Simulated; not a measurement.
All-electron atom: the caesium ion Cs4+ in [Kr] 4d10 5p3 5d2 (not the ground configuration).

Calculated with a radial shooting solver on a logarithmic mesh with Libxc functionals: scalar-relativistic Kohn-Sham, BLYP, spin-polarised, spherical densities, finite nucleus; open shells are filled with parallel spins first (spin-orbit coupling, left out, can overturn this in heavy ions); Fermi nuclear charge, rms radius 4.8041 fm.

Energy parts (hartree):
part                       energy
total                  -7780.9711
kinetic                 8197.9589
electron-nucleus      -18735.6695
Hartree                 2947.9168
exchange-correlation    -191.1774

Orbitals (lengths in bohr, moments of r in powers of bohr; <r^-3> diverges for s and p1/2; r(max) is where P^2 peaks; r(90%) holds 90 % of the orbital's charge):
| orbital | occ. | eigenvalue (hartree) | r(max) | <r> | <r^-3> | r(90%) |
|---|---|---|---|---|---|---|
| 1s up | 1 | -1317.617 | 0.01678 | 0.02611 | - | 0.0470 |
| 1s down | 1 | -1317.610 | 0.01678 | 0.02611 | - | 0.0470 |
| 2s up | 1 | -208.2704 | 0.09488 | 0.1121 | - | 0.173 |
| 2s down | 1 | -208.2628 | 0.09488 | 0.1121 | - | 0.173 |
| 2p up | 3 | -187.0494 | 0.07617 | 0.09820 | 6590 | 0.160 |
| 2p down | 3 | -187.0403 | 0.07617 | 0.09820 | 6590 | 0.160 |
| 3s up | 1 | -44.77336 | 0.2725 | 0.2991 | - | 0.439 |
| 3s down | 1 | -44.76521 | 0.2725 | 0.2990 | - | 0.439 |
| 3p up | 3 | -37.94369 | 0.2666 | 0.2970 | 1284 | 0.445 |
| 3p down | 3 | -37.93446 | 0.2666 | 0.2970 | 1284 | 0.445 |
| 3d up | 5 | -27.91075 | 0.2203 | 0.2735 | 176.7 | 0.429 |
| 3d down | 5 | -27.90063 | 0.2203 | 0.2735 | 176.7 | 0.429 |
| 4s up | 1 | -9.94440 | 0.6419 | 0.6935 | - | 0.998 |
| 4s down | 1 | -9.92277 | 0.6423 | 0.6935 | - | 0.997 |
| 4p up | 3 | -7.75538 | 0.6720 | 0.7374 | 264.5 | 1.07 |
| 4p down | 3 | -7.73370 | 0.6724 | 0.7368 | 264.4 | 1.07 |
| 4d up | 5 | -4.56368 | 0.7185 | 0.8294 | 28.95 | 1.25 |
| 4d down | 5 | -4.53658 | 0.7187 | 0.8253 | 29.11 | 1.24 |
| 5p up | 3 | -2.06160 | 1.660 | 1.807 | 44.41 | 2.58 |
| 5p down | 0 | -1.91793 | 1.638 | 1.802 | 45.88 | 2.59 |
| 5d up | 2 | -1.28460 | 2.063 | 2.281 | 4.092 | 3.29 |

The highest occupied level is 5d up at -34.956 eV. The configuration is held as typed, so some empty levels lie below it. Spin moment in Bohr magnetons: 5. The spin density at the nucleus is 0.1303 e/bohr^3 (1s -0.8919, 2s -0.0619, 3s 0.1632, 4s 0.9209). The density falls to 0.001 e/bohr^3 at r = 3.80 bohr. Summed over all electrons, <r^2> = 37.19 bohr^2, which gives a Langevin (diamagnetic) susceptibility term of -29.5 x 10^-6 cm^3/mol. The electron density at the nucleus is 3.064e+05 e/bohr^3 (large components only).

Cost: the run behind this needed 0.16 s on one thread (processor not recorded).
